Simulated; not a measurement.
Valence configurations of Bh+ (all share [Rn]). Method: Dirac Kohn-Sham, PBE, spin-unpolarised, spherical densities, finite nucleus; open shells are shared between the two j in proportion to 2j + 1; Fermi nuclear charge, rms radius 5.97 fm (estimated from 0.836 A^(1/3) + 0.57 fm); computed with a radial shooting solver on a logarithmic mesh with Libxc functionals. Energies are relative to 5f14 6d4 7s2; eigenvalues in eV.

5f14 6d4 7s2: E (eV) 0.000; e(5f5/2) -47.504; e(5f7/2) -43.417; e(6d3/2) -14.151; e(6d5/2) -12.292
5f14 6d5 7s1: E (eV) 2.104; e(5f5/2) -45.806; e(5f7/2) -41.722; e(6d3/2) -13.090; e(6d5/2) -11.321
5f13.5 6d4 7s2 7p0.5: E (eV) 19.904; e(5f5/2) -52.344; e(5f7/2) -48.189; e(6d3/2) -16.201; e(6d5/2) -14.153; e(7p1/2) -9.955
5f14 6d6: E (eV) 4.552; e(5f5/2) -44.243; e(5f7/2) -40.162; e(6d3/2) -12.113; e(6d5/2) -10.430
5f13 6d4 7s2 7p1: E (eV) 41.884; e(5f5/2) -57.261; e(5f7/2) -53.038; e(6d3/2) -18.292; e(6d5/2) -16.057; e(7p1/2) -10.817
5f13.5 6d5.5 7s1: E (eV) 18.403; e(5f5/2) -48.712; e(5f7/2) -44.563; e(6d3/2) -13.711; e(6d5/2) -11.834
5f14 6d3 7s2 7p1: E (eV) 6.324; e(5f5/2) -51.206; e(5f7/2) -47.113; e(6d3/2) -16.844; e(6d5/2) -14.827; e(7p1/2) -10.542
5f13.5 6d3 7s2 7p1.5: E (eV) 27.505; e(5f5/2) -56.128; e(5f7/2) -51.967; e(6d3/2) -18.935; e(6d5/2) -16.729; e(7p1/2) -11.396
5f14 6d4 7p2: E (eV) 15.726; e(5f5/2) -51.128; e(5f7/2) -47.038; e(6d3/2) -17.155; e(6d5/2) -15.165; e(7p1/2) -10.984
5f12 6d6 7s2: E (eV) 73.630; e(5f5/2) -59.420; e(5f7/2) -55.072; e(6d3/2) -16.774; e(6d5/2) -14.482

NIST lists [Rn] 5f14 6d4 7s2 as the ground configuration; this level of theory agrees among the configurations tried. The energies are those of spherical spin-averaged densities, not of single terms.

Time and hardware: 10 timed runs behind this took 0.23 to 0.25 s of wall time each (median 0.23 s), on one thread (processor not recorded).
